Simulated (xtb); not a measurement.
xtb input (GFN2-xTB):

```bash
xtb mol.xyz --gfn 2 --sp --chrg -1 --uhf 1
```
mol.xyz:
```
3

F     -1.17643994    -0.00568529    -0.08249748
B      0.14184000     0.35971988     0.20792032
O      1.23484493    -0.21842897    -0.03714054
```

End of the output:

```
         :::::::::::::::::::::::::::::::::::::::::::::::::::::
         ::                     SUMMARY                     ::
         :::::::::::::::::::::::::::::::::::::::::::::::::::::
         :: total energy             -10.206103795699 Eh    ::
         :: gradient norm              0.095417296226 Eh/a0 ::
         :: HOMO-LUMO gap              2.658321287802 eV    ::
         ::.................................................::
         :: SCC energy               -10.244420105287 Eh    ::
         :: -> isotropic ES            0.254252267521 Eh    ::
         :: -> anisotropic ES         -0.002659595460 Eh    ::
         :: -> anisotropic XC         -0.003508770491 Eh    ::
         :: -> dispersion             -0.000843755120 Eh    ::
         :: repulsion energy           0.038316309588 Eh    ::
         :: add. restraining           0.000000000000 Eh    ::
         :: total charge              -1.000000000000 e     ::
         :::::::::::::::::::::::::::::::::::::::::::::::::::::

           -------------------------------------------------
          |                Property Printout                |
           -------------------------------------------------

    * Orbital Energies and Occupations

         #    Occupation            Energy/Eh            Energy/eV
      -------------------------------------------------------------
         1        2.0000           -0.5016523             -13.6507
         2        2.0000           -0.3522062              -9.5840
         3        2.0000           -0.2393582              -6.5133
         4        2.0000           -0.2188482              -5.9552
         5        2.0000           -0.2169971              -5.9048
         6        2.0000           -0.1747573              -4.7554
         7        2.0000           -0.1414755              -3.8497
         8        2.0000           -0.1329469              -3.6177
         9        1.0000            0.0723876               1.9698 (HOMO)
        10                          0.1700791               4.6281 (LUMO)
        11                          0.5763887              15.6843
        12                          0.9778793              26.6095
      -------------------------------------------------------------
                  HL-Gap            0.0976915 Eh            2.6583 eV
             Fermi-level            0.0454768 Eh            1.2375 eV

     #   Z          covCN         q      C6AA      α(0)
Note: The following floating-point exceptions are signalling: IEEE_UNDERFLOW_FLAG IEEE_DENORMAL
normal termination of xtb
     1   9 F        0.720    -0.504    14.909     4.560
     2   5 B        1.509     0.262    39.818    13.296
     3   8 O        0.789    -0.758    30.403     7.391

 Mol. C6AA /au·bohr⁶  :        235.241422
 Mol. C8AA /au·bohr⁸  :       6200.971362
 Mol. α(0) /au        :         25.246897

Wiberg/Mayer (AO) data.
largest (>0.10) Wiberg bond orders for each atom

 ---------------------------------------------------------------------------
     #   Z sym  total        # sym  WBO       # sym  WBO       # sym  WBO
 ---------------------------------------------------------------------------
     1   9 F    0.829 --     2 B    0.773
     2   5 B    2.565 --     3 O    1.792     1 F    0.773
     3   8 O    1.848 --     2 B    1.792
 ---------------------------------------------------------------------------

Topologies differ in total number of bonds
Writing topology from bond orders to xtbtopo.mol

molecular dipole:
                 x           y           z       tot (Debye)
 q only:       -0.580       0.497       0.235
   full:       -0.831       0.178       0.042       2.162
molecular quadrupole (traceless):
                xx          xy          yy          xz          yz          zz
 q only:       -6.608       1.149       3.280      -0.034       0.071       3.329
  q+dip:       -7.188       0.712       3.301      -0.372      -0.415       3.887
   full:       -7.481       0.946       3.106      -0.314      -0.931       4.375

           -------------------------------------------------
          | TOTAL ENERGY              -10.206103795699 Eh   |
          | GRADIENT NORM               0.095417296226 Eh/α |
          | HOMO-LUMO GAP               2.658321287802 eV   |
           -------------------------------------------------

------------------------------------------------------------------------
------------------------------------------------------------------------
 total:
 SCF:
```
